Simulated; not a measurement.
Reactions of BrH6NSi2, SMILES `[SiH3]N[SiH2]Br`.

Isolated molecules relaxed with PBE0-D4/def2-TZVP; ΔE leaves out vibrations. CCSD(T)/CBS is the MP2 limit (def2-TZVPP, def2-QZVPP) plus CCSD(T) − MP2 in def2-TZVPP, frozen cores. This one scheme is used for every species. DFT in def2-TZVPP. For Br, Ge, Se outer-core shells are correlated without core-valence functions, which leaves a few kJ/mol of doubt a bond. Scalar relativity is left out up to krypton. Each species was taken in one conformer, which may not be the lowest.

```json
{"reaction": "`[SiH3]N[SiH2]Br` + `CC1=CN1` → `Br[SiH2]C1=CN1` + `CN[SiH3]`", "ωB97M-V (eV)": "1.15", "HF/CBS(def2) (eV)": "1.19", "ωB97X-V (eV)": "1.13", "MP2/CBS(def2) (eV)": "1.17", "CCSD(T)/CBS(def2) (eV)": "1.14"}
{"reaction": "`[SiH3]N[SiH2]Br` + `C=O` → `O=C[SiH2]Br` + `N[SiH3]`", "ωB97M-V (eV)": "0.93", "HF/CBS(def2) (eV)": "1.03", "ωB97X-V (eV)": "0.92", "MP2/CBS(def2) (eV)": "1.00", "CCSD(T)/CBS(def2) (eV)": "0.95"}
{"reaction": "`[SiH3]N[SiH2]Br` + `C=N` → `C=N[SiH2]Br` + `N[SiH3]`", "ωB97M-V (eV)": "0.33", "HF/CBS(def2) (eV)": "0.30", "ωB97X-V (eV)": "0.33", "MP2/CBS(def2) (eV)": "0.32", "CCSD(T)/CBS(def2) (eV)": "0.35"}
{"reaction": "`[SiH3]N[SiH2]Br` + H₂O → `O[SiH2]N[SiH3]` + HBr", "ωB97M-V (eV)": "-0.01", "HF/CBS(def2) (eV)": "-0.09", "ωB97X-V (eV)": "-0.02", "MP2/CBS(def2) (eV)": "0.09", "CCSD(T)/CBS(def2) (eV)": "0.04"}
{"reaction": "`[SiH3]N[SiH2]Br` + `O[SiH3]` → `[SiH3]O[SiH2]Br` + `N[SiH3]`", "ωB97M-V (eV)": "-0.48", "HF/CBS(def2) (eV)": "-0.63", "ωB97X-V (eV)": "-0.49", "MP2/CBS(def2) (eV)": "-0.48", "CCSD(T)/CBS(def2) (eV)": "-0.48"}
{"reaction": "`[SiH3]N[SiH2]Br` + H₂ → `[SiH3]N[SiH3]` + HBr", "ωB97M-V (eV)": "0.92", "HF/CBS(def2) (eV)": "0.76", "ωB97X-V (eV)": "0.89", "MP2/CBS(def2) (eV)": "1.06", "CCSD(T)/CBS(def2) (eV)": "0.95"}
{"reaction": "`[SiH3]N[SiH2]Br` + HCl → `Cl[SiH2]Br` + `N[SiH3]`", "ωB97M-V (eV)": "-0.25", "HF/CBS(def2) (eV)": "-0.27", "ωB97X-V (eV)": "-0.25", "MP2/CBS(def2) (eV)": "-0.25", "CCSD(T)/CBS(def2) (eV)": "-0.22"}
{"reaction": "`[SiH3]N[SiH2]Br` + `[OH][GeH2][SeH]` → `[SeH][SiH2]Br` + `[OH][GeH2][NH][SiH3]`", "ωB97M-V (eV)": "0.50", "HF/CBS(def2) (eV)": "0.54", "ωB97X-V (eV)": "0.47", "MP2/CBS(def2) (eV)": "0.44", "CCSD(T)/CBS(def2) (eV)": "0.45"}
{"reaction": "`[SiH3]N[SiH2]Br` + `FCCl` → `Cl[SiH2]Br` + `FCN[SiH3]`", "ωB97M-V (eV)": "-0.50", "HF/CBS(def2) (eV)": "-0.51", "ωB97X-V (eV)": "-0.51", "MP2/CBS(def2) (eV)": "-0.49", "CCSD(T)/CBS(def2) (eV)": "-0.48"}
{"reaction": "`[SiH3]N[SiH2]Br` + `OC=C(Cl)Cl` → `O[SiH2]N[SiH3]` + `ClC(Cl)=CBr`", "ωB97M-V (eV)": "0.04", "HF/CBS(def2) (eV)": "0.08", "ωB97X-V (eV)": "0.07", "MP2/CBS(def2) (eV)": "-0.09", "CCSD(T)/CBS(def2) (eV)": "-0.02"}
```

Largest T1 diagnostic: 0.015, for `C=O`.

Wall times of runs on species here (2 to 11 atoms): PBE0-D4/def2-TZVPP single point (25 runs), 0.05 to 11 s each on 2 to 4 threads; CCSD(T)/def2-QZVPP single point (9 runs), 0.15 to 49 s each on 2 to 4 threads, plus one NVIDIA H100 GPU for one of the runs; B97M-V/def2-TZVPP single point (23 runs), 0.15 to 20 s each on 2 to 4 threads; MP2/def2-QZVPP single point (16 runs), 2.6 to 48 s each on 2 to 4 threads, plus one NVIDIA H100 GPU for one of the runs; PBE0-D4/def2-TZVP relaxation (24 runs), 0.15 to 66 s each on 2 to 4 threads, plus one NVIDIA H100 GPU for one of the runs; PBE0-D4/def2-TZVP vibrational analysis (23 runs), 0.15 s to 4.6 min each on 2 to 4 threads, plus one NVIDIA H100 GPU for one of the runs. They ran on various AMD EPYC, Arm Neoverse and Intel Xeon processors (where recorded). Some hosts and some GPUs were shared with other jobs. The program was a development build.
